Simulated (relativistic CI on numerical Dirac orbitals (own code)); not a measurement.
Energy levels of Pa77+

Computed by Dirac-Coulomb-Breit CI, orbitals from a KLI potential per configuration, QED by a radiative potential, unscaled Slater integrals (own radial code, finite nucleus).

CI space (outside the closed core [Ne]): 3s2.3p2, 3s2.3p.3d, 3s.3p3, 3s2.3d2, 3p4, 3s.3p2.3d, 3p2.3d2, 3s.3p.3d2, 3p3.3d, 3s2.3d.4s, 3s2.3d.4p, 3s2.3p.4s, 3s.3p.3d.4s, 3p3.4s, 3s2.3p.4p, 3s.3p.3d.4p, 3p3.4p, 3s2.3p.4d, 3s2.3p.4f, 3p2.3d.4s, 3s.3p2.4s, 3p2.3d.4p, 3s.3p2.4p, 3s.3p2.4d, 3s.3p2.4f, 3s2.4s2, 3s2.3p.5s, 3s2.4s.4p, 3s2.3p.5p, 3s2.3p.5d, 3s2.3p.5f, 3s2.4p2, 3s2.3p.5g, 3s.3p.4s2, 3s.3p.4s.4p, 3s.3p2.5s. Levels of other configurations are missing.

The lowest level is 3s2.3p2 3P_0, with 68 % of that term; Hund's rules for 3s2.3p2 give 3P with J = 0, in agreement.

```csv
No.,Configuration,Term,J,E (eV),%,Landé g,Lifetime (s)
1,3s2.3p2,3P,0,0.00,68,,
2,3s2.3p2,3P,1,974.68,100,1.481,1.82e-10
3,3s2.3p2,1D,2,986.14,66,1.147,3.91e-09
4,3s.3p3(2P°),3P°,2,1215.14,48,1.487,1.88e-11
5,3s.3p3(2P°),1P°,1,1246.75,23,1.037,2.95e-13
6,3s2.3p.3d,3F°,2,1260.26,74,0.749,5.15e-11
7,3s2.3p.3d,3D°,1,1325.88,38,0.899,3.12e-14
8,3s2.3p.3d,3P°,2,1498.00,47,1.272,1.04e-12
9,3s2.3p.3d,3F°,3,1500.83,48,1.092,1.38e-12
10,3s.3p2(1S)<2S>.3d,3D,1,1507.40,47,0.458,9.71e-12
11,3s.3p2(1S)<2S>.3d,3D,2,1517.54,30,1.098,9.99e-12
12,3s.3p2(1S)<2S>.3d,3D,3,1739.27,38,1.324,1.30e-12
13,3s.3p2(1S)<2S>.3d,3D,2,1758.31,26,1.031,1.21e-12
14,3s2.3p2,3P,2,1971.13,65,1.307,3.77e-11
15,3s2.3p2,1S,0,1997.75,67,,4.94e-11
16,3s.3p3(2D°),3D°,2,2174.47,49,1.514,3.10e-13
17,3s.3p3(2D°),3D°,3,2200.41,95,1.301,4.43e-13
18,3s.3p3(2P°),3P°,0,2212.10,80,,2.80e-13
19,3s.3p3(2D°),1D°,2,2229.48,48,1.092,1.39e-13
20,3s.3p3(2P°),3P°,1,2232.79,27,1.245,1.80e-13
21,3s.3p3(2P°),3P°,1,2250.92,32,1.318,4.65e-14
22,3s2.3p.3d,3F°,3,2284.74,48,1.063,7.19e-14
23,3s2.3p.3d,3P°,1,2297.25,39,1.121,3.52e-14
24,3s2.3p.3d,3P°,0,2297.72,80,,4.48e-14
25,3s2.3p.3d,3D°,2,2298.95,33,1.049,2.85e-14
26,3s.3p2(3P)<4P>.3d,5F,2,2444.40,34,1.102,1.21e-12
27,3s.3p2(3P)<4P>.3d,5D,0,2450.70,77,,5.43e-12
28,3s.3p2(3P)<4P>.3d,5D,1,2453.80,49,1.098,2.48e-12
29,3s.3p2(3P)<4P>.3d,5F,3,2461.75,41,1.108,2.20e-12
30,3s2.3p.3d,3F°,4,2463.97,99,1.229,9.85e-11
```

Energies count from the lowest computed level; ° marks odd parity; lifetimes are radiative, by E1, M1, E2, M2 decay to levels of this space only. Percentages are summed over parent terms; the parents shown are those of the largest component, closed shells are left out there, and <> holds an intermediate term.

The mean weight of the leading LS term, summed over parents, in these 30 levels is 54 %, and that of the leading jj configuration (from the same eigenvectors) 91 %, so jj coupling describes them better and the LS labels are nominal.

At this charge energies of transitions that change n are usually good to better than 1 %, and those within a shell (Δn = 0) to a few per cent.

LS names give the leading component of a level, which can be under half, so a name can repeat, a term be missing and a line seem to break the LS rules.

Cost: the calculation behind this took 6.1 s of wall time on one thread (processor not recorded).
